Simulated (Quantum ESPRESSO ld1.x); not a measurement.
Values are calculated unless marked as measured or tabulated.
These are the eigenvalues of the occupied orbitals of an atom or ion with whole-number occupations (hartree). Code: ld1.x of Quantum ESPRESSO 7.5. Model: scalar-relativistic Kohn-Sham, PBE, spin-unpolarised, spherical densities, point nucleus.

orbital  eigenvalue
1s         -4740.43
2s         -901.383
2p         -736.173
3s         -231.004
3p         -185.652
3d         -149.118
4s         -60.6399
4p         -45.8666
4d         -31.9713
4f         -17.5684
5s         -14.0411
5p         -9.38042
5d         -4.73435
6s         -2.34829
6p         -1.23717
5f         -0.53557
7s         -0.38631

Which element is it, and in what charge state? The configuration may be excited.

Answer. Z = 96, curium, charge +1: Cm+ in [Rn] 5f7 7s2. The list shows which subshells hold electrons but not how many an open one holds; the 1s level, -4740.4 hartree, gives Z - s = 97.4 by -(Z - s)^2/2, which with screening and relativity narrows Z to a few neighbours, and the depths of the outer levels then fix element, charge and occupations together.

The run behind this took 0.96 s on one thread (processor not recorded).
